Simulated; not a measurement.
Z-matrix (Å, degrees):
```
C
S 1 1.780
O 1 1.466 2 112.1
F 1 1.348 2 113.1 3 -126.8
B 1 1.507 2 126.2 3 60.1
H 2 1.343 1 94.1 3 -157.6
Cl 5 1.705 1 159.5 2 90.0
```

Total charge 0; spin multiplicity 1.

Question: List the PBE0/def2-TZVPP orbital energies in eV. (Best estimate.)

Answer: the program gave: Occupied: -2768.55, -2423.14, -674.76, -524.53, -282.82, -260.41, -218.48, -198.69, -198.57, -198.53, -187.26, -162.33, -162.25, -162.09, -34.89, -30.83, -24.51, -22.17, -18.27, -16.02, -15.29, -14.54, -13.56, -12.87, -11.87, -11.48, -10.87, -10.52, -10.24, -8.76, -7.62. Lowest empty: -1.00, -0.12, 1.03, 1.18, 1.82, 2.31, 2.87, 3.38.
